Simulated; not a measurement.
`C[SiH2]OC(F)(F)F` + `F[SiH2]Cl` → `F[SiH](Cl)C(F)(F)F` + `C[SiH2]O`  (formal exchange of groups at a C–O bond)

Isolated molecules relaxed with PBE0-D4/def2-TZVP; ΔE leaves out vibrations. CCSD(T)/CBS adds triple-zeta CCSD(T) − MP2 to the extrapolated MP2 energy (def2 sets, frozen cores). This one scheme is used for every species. DFT in def2-TZVPP. Each species was taken in one conformer, which may not be the lowest.

```json
{"level": "revPBE-D4", "ΔE (kJ/mol)": "7.7", "difference from CCSD(T)/CBS": "-10.2"}
{"level": "B97M-V", "ΔE (kJ/mol)": "26.9", "difference from CCSD(T)/CBS": "9.0"}
{"level": "PBE0-D4", "ΔE (kJ/mol)": "21.5", "difference from CCSD(T)/CBS": "3.6"}
{"level": "BHLYP-D4", "ΔE (kJ/mol)": "29.0", "difference from CCSD(T)/CBS": "11.1"}
{"level": "ωB97X-V", "ΔE (kJ/mol)": "25.4", "difference from CCSD(T)/CBS": "7.5"}
{"level": "ωB97M-V", "ΔE (kJ/mol)": "22.1", "difference from CCSD(T)/CBS": "4.2"}
{"level": "PBE", "ΔE (kJ/mol)": "11.5", "difference from CCSD(T)/CBS": "-6.4"}
{"level": "BLYP", "ΔE (kJ/mol)": "8.9", "difference from CCSD(T)/CBS": "-9.0"}
{"level": "r2SCAN", "ΔE (kJ/mol)": "21.6", "difference from CCSD(T)/CBS": "3.7"}
{"level": "PBE0", "ΔE (kJ/mol)": "22.3", "difference from CCSD(T)/CBS": "4.4"}
{"level": "HF/def2-SVP", "ΔE (kJ/mol)": "71.7", "difference from CCSD(T)/CBS": "53.8"}
{"level": "MP2/def2-SVP", "ΔE (kJ/mol)": "54.9", "difference from CCSD(T)/CBS": "37.0"}
{"level": "CCSD(T)/def2-SVP", "ΔE (kJ/mol)": "57.2", "difference from CCSD(T)/CBS": "39.3"}
{"level": "HF/def2-TZVPP", "ΔE (kJ/mol)": "46.7", "difference from CCSD(T)/CBS": "28.8"}
{"level": "SCS-MP2/def2-TZVPP", "ΔE (kJ/mol)": "23.5", "difference from CCSD(T)/CBS": "5.6"}
{"level": "MP2/def2-QZVPP", "ΔE (kJ/mol)": "17.9", "difference from CCSD(T)/CBS": "0.0"}
{"level": "CCSD(T)/CBS", "ΔE (kJ/mol)": "17.9", "difference from CCSD(T)/CBS": "0"}
```

Largest T1 diagnostic among the species: 0.012.

At CCSD(T), def2-SVP lies +39.3 kJ/mol from the extrapolated value and def2-TZVPP +6.4 kJ/mol. In def2-TZVPP, CCSD(T) changes the Hartree–Fock value by −22.4 kJ/mol (the triples alone add −2.3 kJ/mol) and MP2 changes it by −25.0 kJ/mol. From r2SCAN to r2SCAN0 (25 % exact exchange), in def2-TZVPP and without D4, ΔE moves by +7.0 kJ/mol.

CCSD(T)/CBS has its own doubt, a few kJ/mol and more with outer-core shells, so smaller differences from it don't rank the levels.

Wall times of runs on species here (5 to 12 atoms): revPBE-D4/def2-TZVPP single point (4 runs), 1.6 to 6.5 s each on 2 to 4 threads, plus one NVIDIA H100 GPU for one of the runs; CCSD(T)/def2-SVP single point (4 runs), 1.2 to 11 s each on 2 to 4 threads, plus one NVIDIA H100 GPU for one of the runs; B97M-V/def2-TZVPP single point (4 runs), 6 to 22 s each on 2 to 4 threads, plus one NVIDIA H100 GPU for one of the runs; PBE0-D4/def2-TZVP vibrational analysis (3 runs), 21 s to 2.7 min each on 2 to 4 threads. The processor was AMD EPYC 7R13 (where recorded). Some hosts and some GPUs were shared, and the program was a development build.
